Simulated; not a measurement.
Task: The table gives one normalised radial function P(r) = r R(r) of Md+ in [Xe] 4f14 5d10 5f13 6p6 7s1 6f2 (r in bohr). Calculated with a radial shooting solver on a logarithmic mesh with Libxc functionals: scalar-relativistic Kohn-Sham, PBE, spin-unpolarised, spherical densities, point nucleus.

r	P
0.001918	0.0516
0.002684	0.0577
0.003756	0.0610
0.005299	0.0586
0.007415	0.0468
0.01038	0.0222
0.01452	-0.0156
0.02032	-0.0593
0.02866	-0.0883
0.0401	-0.0695
0.05612	0.0116
0.07853	0.1075
0.1108	0.0997
0.155	-0.0597
0.2169	-0.1707
0.3035	0.0023
0.4247	0.2346
0.5991	0.0588
0.8384	-0.3189
1.173	-0.2684
1.642	0.2482
2.316	0.6736
3.24	0.6097
4.535	0.2871
6.345	0.0675
8.879	0.0064
12.53	0.0002
17.53	0.0000

Which n and l does it have? It may be an empty orbital.

Result: n = 7, l = 0: the number of nodes gives n - l - 1 = 6, the rise at small r (about r^(l+1), flatter next to the nucleus through relativity) gives l, and the extent must fit the shell. The curve is that of 7s. 7s: eigenvalue -17.758 eV, 6 radial nodes at r = 0.0128, 0.0540, 0.139, 0.303, 0.630, 1.42 bohr, <r> = 2.89 bohr, 90 % of the charge inside 4.12 bohr.

Timing: the calculation behind this needed 0.31 s on one thread of Arm Neoverse N1. The host was shared with other jobs, which can slow a run.
